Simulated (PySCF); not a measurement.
Isomers of C5H12FNSi, one GFN2-xTB conformer each. Single-point energies are computed at PBE0/pcSseg-1 (PySCF, gas phase, no added dispersion term), electronic only.

```
                   SMILES  GFN2-xTB relative energy (kcal/mol)
C[C@@H]1CC[C@@H]1N[SiH2]F                                  0.0
  [H]/N=C/C(C)(C)[SiH2]CF                                 80.9
     C/C(CN)=C(/[SiH3])CF                                 78.2
        CCN([SiH2]F)C1CC1                                  8.3
    C=N[SiH2][C@@H](C)CCF                                 66.5
```

Conformers: `[CH3:1][C@@H:2]1[CH2:3][CH2:4][C@@H:5]1[NH:6][SiH2:7][F:8]` with C4–C5–N6–Si7 161°, C5–N6–Si7–F8 -49°, C1–C2–C3–C4 -105°, C2–C3–C4–C5 -12°, C3–C4–C5–N6 135°, C1–C2–C5–C4 104°; `[H]/[N:5]=[CH:4]/[C:2]([CH3:1])([CH3:3])[SiH2:6][CH2:7][F:8]` with C1–C2–C4–N5 123°, C1–C2–Si6–C7 -53°, C2–Si6–C7–F8 163°; `[CH3:1]/[C:2]([CH2:3][NH2:4])=[C:5](/[SiH3:6])[CH2:7][F:8]` with C1–C2–C3–N4 150°, C2–C3–N4–H 168° and -71°, C2–C5–C7–F8 -152°; `[CH3:1][CH2:2][N:3]([SiH2:4][F:5])[CH:6]1[CH2:7][CH2:8]1` with C1–C2–N3–Si4 -78°, C2–N3–Si4–F5 -162°, C2–N3–C6–C7 72°; `[CH2:1]=[N:2][SiH2:3][C@@H:4]([CH3:5])[CH2:6][CH2:7][F:8]` with C1–N2–Si3–C4 -121°, N2–Si3–C4–C5 170°, Si3–C4–C6–C7 71°, C4–C6–C7–F8 178°.

Problem. What does PBE0/pcSseg-1 give for the same structures?

Solution. 
```
                   SMILES  PBE0/pcSseg-1 E (Eh)  PBE0/pcSseg-1 (kcal/mol)  GFN2-xTB (kcal/mol)  point group
C[C@@H]1CC[C@@H]1N[SiH2]F            -641.32523                       0.0                  0.0           C1
        CCN([SiH2]F)C1CC1            -641.30950                       9.9                  8.3           C1
    C=N[SiH2][C@@H](C)CCF            -641.25105                      46.5                 66.5           C1
  [H]/N=C/C(C)(C)[SiH2]CF            -641.23776                      54.9                 80.9           C1
     C/C(CN)=C(/[SiH3])CF            -641.23298                      57.9                 78.2           C1
```

Both levels put the same isomer lowest; measured from each level's own lowest isomer, the values differ by up to 26.0 kcal/mol ([H]/N=C/C(C)(C)[SiH2]CF: 80.9 against 54.9). As drawn, the lowest has a four-membered ring and an Si–F bond, which the highest lacks; the highest has an Si–C bond and a C=C bond outside aromatic rings, which the lowest lacks.

Problem. Which frontier levels, dipoles and rotational constants go with these structures?

Solution. 
```csv
SMILES,"HOMO (eV, PBE0/pcSseg-1)",LUMO (eV),dipole (D),"A, B, C (MHz)"
C[C@@H]1CC[C@@H]1N[SiH2]F,-6.90,0.67,2.36,"3237, 949.1, 840.1"
CCN([SiH2]F)C1CC1,-6.67,0.61,2.22,"1809, 1623, 942.1"
C=N[SiH2][C@@H](C)CCF,-7.10,-0.98,3.28,"1727, 1167, 751.6"
[H]/N=C/C(C)(C)[SiH2]CF,-7.75,-0.45,4.48,"2589, 1044, 949.7"
C/C(CN)=C(/[SiH3])CF,-6.92,-0.14,4.82,"1968, 1426, 898.8"
```

Timing: 5 timed runs behind this (PBE0/pcSseg-1 NMR shielding; inputs of 20 atoms) took 40 to 85 s of wall time each (median 68 s), on one thread of various Arm Neoverse processors. The hosts were shared, so the times are rough.
